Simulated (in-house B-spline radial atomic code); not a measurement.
Response and correlation of Md LXX (Md69+)

Closed shell [Ar] 3d10 4s2 (4p1/2)2. Computed with a B-spline radial code for spherical atoms: Dirac-Hartree-Fock, relativistic RPA (time-dependent Dirac-Hartree-Fock) for the response and second-order many-body perturbation theory for correlation, no-pair Dirac-Coulomb Hamiltonian, finite nucleus.

The shells are closed in jj coupling only; the real ground state mixes other jj configurations.

Command:
```bash
python run_mb.py task.json out
```
Settings (nuclear radius in fm, box in bohr, cutoff in hartree; a minus after a letter marks j = l - 1/2):
```
basis_form          2
Z                   101
core_configuration  [Ar] 3d10 4s2 4p-2
rms_radius          5.89206
mass_number         258
speed_of_light      137.036
box_radius          1.504
lmax                7
intervals           54
virtual_cutoff      255025.0
```

Time taken, with all properties: 14 s on 1 thread of AMD EPYC 7571, on a shared host.

```tsv
multipole (bohr³, bohr⁵, bohr⁷)	uncoupled	coupled RPA
dipole	0.0041865	0.0040888
quadrupole	0.00025018	?
octupole	1.2959e-05	1.3602e-05
```

(1) What is the coupled quadrupole polarisability?

(2) Which subshells carry the dipole polarisability?

(3) What does the dipole shielding factor come to?

Dipole polarisability at imaginary frequency:

```tsv
u (Eh)	α(iu) (bohr³)
0	0.004089
29.3	0.002245
87.8	0.0007499
176	0.0003521
293	0.0001819
586	6.143e-05
1170	1.815e-05
2930	3.23e-06
```

(4) What dispersion coefficients follow for two such ions (the dispersion part alone)?

Lowest J = 1 odd-parity excitations:

```tsv
energy (eV)	oscillator strength	leading channel	weight
720.59	0.789	4s1/2 → p3/2	0.944
805.92	2.14	4p1/2 → d3/2	0.952
2158	0.135	4p1/2 → s1/2	0.999
2422.5	0.266	4s1/2 → p1/2	0.997
2623.4	0.16	4p1/2 → d3/2	0.997
2676.7	0.0651	4s1/2 → p3/2	0.999
3313.5	0.0325	4p1/2 → s1/2	1.0
3538.3	0.1	4s1/2 → p1/2	0.964
```

Second-order correlation energy by the highest angular momentum of the excited pair (hartree): s -0.04277, p -0.2969, d -0.5993, f -0.7317, g -0.223, h -0.09312, i -0.04166, k -0.02093.

(5) What is the second-order correlation energy at the partial-wave limit?

Answers

(1) 0.00026659 atomic units, +7 % against the uncoupled value.

(2) 4s1/2 49.5 %, 4p1/2 42.3 %, 3d5/2 4.3 %.

(3) The dipole shielding factor is 0.316, against the exact N/Z = 32/101 = 0.317 of the non-relativistic theorem.

(4) C6 = (3/π)∫α(iu)²du = 0.0004457 hartree·bohr⁶ and C8 = 0.0001477 hartree·bohr⁸.

(5) The listed waves sum to -2.0494 hartree; extrapolating the increments as (l + 1/2)⁻⁴ gives -2.0922 hartree, -1.78 eV per electron.
